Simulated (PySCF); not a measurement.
## Ionisation energy of Cm⁹³⁺ by level of theory

Cm⁹³⁺ [He] 2s1 (2S) → Cm⁹⁴⁺ 1s2 (1S), as a difference of total energies. All numbers are calculated (PySCF 2.14, scalar relativity by spin-free X2C-1e, in an even-tempered Gaussian basis (18 s from 87 bohr⁻², ratio 2.2; 8 p from 130 bohr⁻², ratio 2.4; 5 d from 400 bohr⁻², ratio 2.4; 5 f from 600 bohr⁻², ratio 2.4; 4 g from 890 bohr⁻², ratio 2.4)). Correlated levels: nothing frozen; virtual orbitals above 40 to 60 times the deepest correlated orbital energy dropped. The calculations carry no spin-orbit coupling.

```tsv
method	ionisation energy (eV)
UHF	36561.1
LDA	36539.7
PBE	36576.0
PBE0	36572.4
r2SCAN	36557.8
TPSSh	36571.1
r2SCANh	36558.2
MP2 (all electrons)	36561.5
SCS-MP2 (all electrons)	36561.5
```

For this ion Breit and QED terms and the two-electron picture change, all absent here, outweigh the differences among the correlated methods.

For comparison: 36493 ± 0.9 eV (theoretical estimate listed by NIST; NIST Atomic Spectra Database, ionization energies).
